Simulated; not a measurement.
Program: an electronic-structure code.

Input:

```yaml
crystal:
  lattice:
    - [6.770809, 0.0, 0.0]
    - [0.0, 6.770809, 0.0]
    - [0.0, 0.0, 6.770809]
  atoms:
    - { symbol: C, position: [0.60013653, 0.91913025, 0.76308131] }
    - { symbol: C, position: [0.44717032, 0.9140551, 0.60028026] }
    - { symbol: O, position: [0.51040732, 0.77240712, 0.42841006] }
    - { symbol: H, position: [0.45541398, 0.83181614, 0.29598468] }
    - { symbol: H, position: [0.28888482, 0.83814444, 0.6262546] }
    - { symbol: H, position: [0.42216254, 1.05849189, 0.52326564] }
    - { symbol: H, position: [0.58633689, 1.0682269, 0.83940699] }
    - { symbol: H, position: [0.58360317, 0.7866026, 0.85641198] }
    - { symbol: H, position: [0.75066672, 0.92955433, 0.68878668] }
    - { symbol: C, position: [1.0421175, 0.42823685, 0.56235664] }
    - { symbol: C, position: [0.90995606, 0.50681784, 0.73632839] }
    - { symbol: O, position: [1.00090023, 0.42762108, 0.92044657] }
    - { symbol: H, position: [0.96377055, 0.53259536, 1.01352816] }
    - { symbol: H, position: [0.90249477, 0.67869694, 0.74350347] }
    - { symbol: H, position: [0.76378771, 0.45939212, 0.71232183] }
    - { symbol: H, position: [1.03512863, 0.51412365, 0.42880815] }
    - { symbol: H, position: [1.19440162, 0.42667096, 0.60259762] }
    - { symbol: H, position: [0.98677102, 0.28550602, 0.52992653] }
    - { symbol: C, position: [0.57976062, 0.31126871, 0.25704164] }
    - { symbol: C, position: [0.39296892, 0.29331721, 0.14083816] }
    - { symbol: O, position: [0.40205735, 0.47758178, 0.03442916] }
    - { symbol: H, position: [0.27633065, 0.51577868, -0.02279013] }
    - { symbol: H, position: [0.35016556, 0.16606999, 0.05377033] }
    - { symbol: H, position: [0.24507954, 0.29521787, 0.22270017] }
    - { symbol: H, position: [0.65647501, 0.19312453, 0.33123714] }
    - { symbol: H, position: [0.68475588, 0.36351456, 0.12913747] }
    - { symbol: H, position: [0.55224601, 0.4419495, 0.32563605] }
    - { symbol: C, position: [0.11830837, 0.87921783, 0.12226193] }
    - { symbol: C, position: [-0.09897307, 0.88791211, 0.22227068] }
    - { symbol: O, position: [-0.18771379, 0.70186009, 0.16495706] }
    - { symbol: H, position: [-0.28706626, 0.65033534, 0.26200937] }
    - { symbol: H, position: [-0.09546655, 0.90619028, 0.380822] }
    - { symbol: H, position: [-0.16102758, 1.02105984, 0.15096144] }
    - { symbol: H, position: [0.22748783, 0.88581671, 0.24056624] }
    - { symbol: H, position: [0.12219009, 0.73176912, 0.06381524] }
    - { symbol: H, position: [0.14483484, 1.02479266, 0.00350959] }
basis:
  ecutwfc: 500.0
kpoints:
  mp_grid: { grid: [1, 1, 1] }
hamiltonian:
  xc: r2scan
  dispersion: d3bj
scf:
  occupations: { method: fermi_dirac, width: 0.05 }
  lower_state_search: "off"
  max_iter: 60
md:
  timestep: -0.5
  n_steps: 20
  ensemble: nvt_langevin
  temperature: 1500.0
  initial_velocities: maxwell_boltzmann
  seed: 438925
  friction: 0.02
```

Command:

```bash
$ dft run input.yaml --threads 1 --pin off --max-ram 3072MiB --backend cpu --events-out ev --progress --plain --runs-dir out
```

**Question.** Does this input run?

**Answer.** The program refused the input.

```
Error: invalid value for `md.timestep`: must be finite and > 0; got -0.5 fs
```

The r2SCAN-D3(BJ) dynamics run behind this (36 atoms in its input) lasted 0.02 s of wall time on one thread of Arm Neoverse V2. The host was shared with other jobs. The program was a development build.
